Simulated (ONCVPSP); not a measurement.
## Cm, ONCV: configuration errors across variants

curium, optimised norm-conserving Vanderbilt (ONCV), made with ONCVPSP 4.0.1 (LDA (Perdew-Zunger), scalar-relativistic). Core [Xe] 4f14 5d10, reference 5f7 6s2 6p6 6d1.5 7s1.5. Waves: 6s+7s: rc 2.45 bohr, ncon 4, nbas 9, qcut 4 1/bohr, 3 projectors, debl 1.3 Ha; 6p: rc 1.95 bohr, ncon 5, nbas 8, qcut 3.7 1/bohr, 3 projectors, debl 3.6 Ha; 6d: rc 2.65 bohr, ncon 4, nbas 7, qcut 3.6 1/bohr, 2 projectors, debl 1.3 Ha; 5f: rc 1.30 bohr, ncon 3, nbas 8, qcut 11.5 1/bohr, local. Local part: the f channel. Core correction: polynomial model core, fcfact 0.75.

All-electron excitation energies from the reference (eV): (1) 5f7 6s2 6p6 6d1 7s2 -1.282; (2) 5f7 6s2 6p6 6d1 7s1 6.104; (3) 5f7 6s2 6p6 6d1 7s0 19.250; (4) 5f7 6s2 6p6 6d2 7s0 8.300.

2 further variants failed, have other tests or another functional or relativity, and are left out.

A true bound ghost makes a file unfit for plane-wave use even where its test errors are small: the radial tests pick states by their node count and pass the ghost by.

Errors AE − PS in meV (a dash: test not solved or not reliable):

| change | (1) | (2) | (3) | (4) | bound ghosts | GHOST(+) flags above zero |
| --- | --- | --- | --- | --- | --- | --- |
| base | -0.5 | -2.8 | -11 | -15 | s | p, d |
| d: nbas 8 | -0.5 | -2.8 | -11 | -15 | s | p, d |
| p: debl 2.45 | -0.5 | -2.8 | -11 | -15 | s | p, d |
| f: qcut 13.3 | -0.5 | -2.8 | -11 | -15 | s | p, d |
| core correction polynomial model core, fcfact 0.56 | -0.5 | -2.8 | -11 | -15 | s | p, d |
| d: rc 2.06 | -0.5 | -2.8 | -11 | -15 | s | p, d |
| f: nproj 1; local potential polynomial inside 1.25 bohr (lpopt 5, dvloc0 -1 Ha) | -0.4 | -2.8 | -11 | -14 | s | p, d |

Question: Give the same row for: s: rc 3.3.

Answer: -0.8, -3.0, -14, -17; bound ghosts: s; GHOST(+) flags above zero: p, d.

Time and hardware: 8 timed runs behind this took 6.1 to 6.9 s of wall time each (median 6.3 s), on one thread (processor not recorded).
